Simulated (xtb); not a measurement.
Cl3Lu (SMILES [Cl][Lu]([Cl])[Cl]), singlet, at a GFN2-xTB geometry (such geometries of metal compounds can be far from the true shape).

Here is a job for xtb.
```
$ xtb mol.xyz --gfn 1 --chrg 0 --uhf 0 --json

# file mol.xyz
4

Lu     0.11745897     0.35785999     0.22337050
Cl     1.81101761    -0.79670120    -0.87104379
Cl    -0.88627084    -1.35131577     1.43586369
Cl    -1.41531070     0.65342525    -1.49772024
```

Task: What does this run give for the dipole moment, partial charges in atom order, HOMO-LUMO gap, total energy?

Result: 
```json
{
  "dipole_moment": "8.85 D",
  "partial_charges_in_atom_order": "Lu1 1.18, Cl2 -0.39, Cl3 -0.39, Cl4 -0.39",
  "HOMO-LUMO gap": "3.25 eV",
  "total_energy": "-13.8492 Eh"
}
```
